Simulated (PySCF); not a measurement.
This PySCF input asks for the NMR shieldings of `Br[Si](Cl)(Cl)Br`, Br2Cl2Si; the geometry comes from GFN2-xTB.

```python
import basis_set_exchange as bse
import numpy as np
from pyscf import gto, dft
from pyscf.prop import nmr

atoms = """
Cl    0.089669    1.992266   -0.528006
Si   -0.004720    0.071536    0.053591
Cl   -0.270757   -0.096235    2.037860
Br    1.815051   -0.999166   -0.561388
Br   -1.620621   -0.965549   -1.019242
"""
names = dict.fromkeys(["Cl", "Si", "Br"], "pcSseg-1")
basis = {el: gto.basis.parse(bse.get_basis(n, elements=[el], fmt="nwchem")) for el, n in names.items()}
mol = gto.M(atom=atoms, basis=basis, charge=0, verbose=0)
mf = dft.RKS(mol, xc="PBE0")
mf.grids.level = 2
mf.grids.alignment = dft.numint.BLKSIZE   # the property module wants whole blocks of grid points
mf.conv_tol = 1e-9
mf.kernel()

calc = nmr.RKS(mf)   # GIAO
C = mf.mo_coeff
Co = C[:, mf.mo_occ > 0]
resp = mf.gen_response(singlet=True, hermi=2)
def vind(x):   # induced exchange potential for any number of trial vectors
    d = np.einsum("pi,xij,qj->xpq", C, 2 * x.reshape(-1, C.shape[1], Co.shape[1]), Co, optimize=True)
    return np.einsum("xpq,pi,qj->xij", resp(d - d.transpose(0, 2, 1)), C, Co, optimize=True).ravel()
mo1, _ = nmr.rhf.solve_mo1(calc, with_cphf=vind)
sigma = calc.kernel(mo1)
for i, s in enumerate(sigma):   # ppm
    print("%2d %-2s %9.2f" % (i, mol.atom_pure_symbol(i), np.trace(s) / 3))
```

Task: Give the expected output.

Result: 
```
 0 Cl    732.66
 1 Si    315.87
 2 Cl    732.73
 3 Br   2145.85
 4 Br   2145.35
```

These numbers come from an equivalent density-fitted implementation of the same equations, which agrees with the script to about 0.01 ppm for H and up to a few tenths of a ppm for heavy atoms, so last digits may differ.

Relativistic effects, spin–orbit coupling among them, are left out; they matter for Br and for the light atoms bonded to it.

Size and cost of the density-fitted run: 154 basis functions, 28 s wall time on 1 thread of an x86-64 server CPU, shared host.
